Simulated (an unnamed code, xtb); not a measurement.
# Two isomers of C3H10N2OSi

Structure I: `CN1CCN[Si@@H]1O`, a singlet. Structure II: `O[SiH]1NCCCN1`, a singlet. Both are isolated molecules in the gas phase, relaxed with PBE0-D3(BJ)/def2-SVP; each stands in its lowest conformer found.

Energies in hartree; the thermal terms are from GFN2-xTB frequencies at re-optimised GFN2-xTB minima (ideal gas, soft modes damped towards free rotors, one conformer each, 298.15 K, 1 atm) and include the zero-point energy:

|  | I | II |
| --- | --- | --- |
| E, CCSD(T)/def2-SVP | −593.019498 | −593.031585 |
| E, MP2/def2-SVP | −592.921885 | −592.934628 |
| E, MP2/def2-TZVPP | −593.642045 | −593.656336 |
| zero-point energy | 0.136959 | 0.138421 |
| H(298 K) − E | 0.146855 | 0.147558 |
| G(298 K) − E | 0.103545 | 0.106401 |

Task: Correct the CCSD(T) difference for the basis set by the MP2 change, then work out ΔE, ΔE₀, ΔH and ΔG for I → II in kJ/mol (1 Eh = 2625.50 kJ/mol) and the equilibrium ratio [II]/[I].

Result: 1. Differences II − I: CCSD(T) −0.012087, MP2 in the small set −0.012743, MP2 in the large set −0.014291 Eh.
2. ΔE = −0.012087 + (−0.014291 − (−0.012743)) = −0.013635 Eh = −35.80 kJ/mol.
3. ΔE₀ = ΔE + ΔZPE = −0.013635 + (+0.001462) Eh = −31.96 kJ/mol.
4. ΔH = ΔE + (+0.000703) Eh = −33.95 kJ/mol.
5. ΔG = ΔE + (+0.002856) Eh = −28.30 kJ/mol, so ΔS = (ΔH − ΔG)/T = −19.0 J/(mol K).
6. kT = 0.9442 mEh, so K = [II]/[I] = exp(−ΔG/kT) = exp(+11.42) ≈ 9.1 × 10^4.

Structure II is favoured at this temperature. An error of 4 kJ/mol in ΔG would change K by a factor of 5. Mirror images and further conformers aren't counted.

As drawn, II has 1 C–C, 1 N–H in place of 1 C–N, 1 C–H. Structure I has a 5-membered ring, II a 6-membered ring.

Other levels gave ΔE = −10.0 (GFN2-xTB); −21.0 (HF/STO-3G, GFN2-xTB geometries); −40.1 (r2SCAN-D4/def2-SVP, GFN2-xTB geometries); −33.9 (PBE0-D3(BJ)/def2-SVP); −34.6 (HF/def2-SVP); −33.5 (MP2/def2-SVP); −31.7 (CCSD(T)/def2-SVP) kJ/mol. The correlated steps freeze 11 core orbitals. Programs: unnamed code, xtb 6.7.1.

Wall-clock times with 17 atoms in the input: unnamed code (10 runs), 0.22 to 39 s each. They ran on 4 threads of Arm Neoverse V1. The hosts were shared, and the unnamed code was a development build.
